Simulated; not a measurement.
The selenium ion Se3+, 31 electrons, occupied as [Ar] 3d10 4s2 4f1 (not the ground configuration). All-electron calculation, scalar-relativistic Kohn-Sham, MS2 meta-GGA, spin-unpolarised, spherical densities, finite nucleus; meta-GGA in the generalised Kohn-Sham scheme; Fermi nuclear charge, rms radius 4.14 fm. Program: a radial shooting solver on a logarithmic mesh with Libxc functionals.

Normalised radial functions P(r) = r R(r), r in bohr:

```
   r/bohr * 2p, o 3p, + 4s (the largest magnitude, 2.36, reaches the edge; | marks zero, & curves that meet)
 0.002279                             &
 0.003064                             &+
 0.004086                             &+
  0.00545                             &+
 0.007269                             o&
 0.009695                             o&
  0.01303                             |o&
  0.01739                             |o+*
  0.02319                             | &  *
  0.03093                             | +o   *
  0.04158                             |+  o      *
  0.05546                             +     o         *
  0.07397                            +|       o            *
  0.09865                          +  |        o               *
   0.1316                          +  |       o                  *
   0.1769                           + |   o                    *
   0.2359                           o +                  *
   0.3147                   o         |  +       *
   0.4197              o              |    &
   0.5643             o               |* +
   0.7527                 o         + *
    1.004                      +o     *
    1.339                   +       o *
    1.786                    +       o*
    2.401                        +    &
    3.202                           + &
    4.271                             &
    5.697                             &
    7.659                             &
    10.21                             &
    13.62                             &
```

2p: eigenvalue -1462.3 eV, 0 radial nodes, <r> = 0.171 bohr, 90 % of the charge inside 0.279 bohr. 3p: eigenvalue -199.40 eV, 1 radial node at r = 0.215 bohr, <r> = 0.588 bohr, 90 % of the charge inside 0.897 bohr. 4s: eigenvalue -54.575 eV, 3 radial nodes at r = 0.0565, 0.231, 0.695 bohr, <r> = 1.60 bohr, 90 % of the charge inside 2.33 bohr.

Run time: the calculation behind this took 0.09 s of wall time on one thread (processor not recorded).
